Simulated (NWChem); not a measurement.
|  | SMILES | formula | geometry optimised at |
|---|---|---|---|
| A | [Ba]([F])[Cl] | BaClF | PBE0/def2-SVP |
| B | C[O][InH][OH] | CH5InO2 | PBE-D3(BJ)/def2-SVP |
| C | [OH][Al]([SH])[SH] | AlH3S2O | PBE0/def2-SVP |
| D | C[N](C)[AlH2] | C2H8AlN | PBE-D3(BJ)/def2-SVP |

Rank by vertical ionisation energy (ΔSCF), lowest first, as NWChem gives it at Hartree-Fock/def2-SVP; def2 core potentials past Kr. Flexible species stand in one conformer each, which need not be the lowest.

D (7.18 eV), B (8.11 eV), A (8.88 eV), C (9.48 eV)
